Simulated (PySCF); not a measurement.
Species: C3H8B (charge -1).
SMILES: `C=C[BH2-]C`

Torsions of this conformer, `[CH2:1]=[CH:2][BH2-:3][CH3:4]`: C1–C2–B3–C4 -127°.

The closed-shell ground state was solved at several levels (PySCF, density fitting, gas phase, non-relativistic). Geometry: GFN2-xTB, one conformer, isolated ion. No diffuse functions stand in pcSseg-1, which bears on an anion's orbital energies.

```csv
level,basis functions,total energy (Eh),HOMO (eV),LUMO (eV),gap (eV)
PBE0/def2-SVPD,144,-143.6959,-1.71,4.71,6.42
PBE0/pcSseg-1,108,-143.7737,-1.61,5.67,7.28
```

What might wB97X-D/def2-SVPD (144 basis functions) give for the same quantities?

Total energy -143.8387 Eh, HOMO -3.57 eV, LUMO 6.05 eV, gap 9.62 eV.

Over all these levels, which gives the widest orbital gap and which the narrowest?

wB97X-D/def2-SVPD (range-separated hybrid) has the widest, 9.62 eV, and PBE0/def2-SVPD (global hybrid, 25 % exact exchange) the narrowest, 6.42 eV. The two share the basis. From the narrowest to the widest the HOMO moves by -1.86 eV and the LUMO by +1.34 eV.

The pairwise dispersion term of wB97X-D wasn't added to the energies; at a given geometry it leaves orbitals and properties as they are.

Wall time of the runs with 12 atoms in the input: PBE0/pcSseg-1 NMR shielding, 7.2 s on one thread of Arm Neoverse V1; TDDFT PBE0/def2-SVPD, 11 s on one thread of Arm Neoverse V1; TDDFT wB97X-D/def2-SVPD, 20 s on one thread of Intel Xeon at 2.7 GHz. This isn't a like-for-like benchmark. The hosts were shared, so the times are rough.
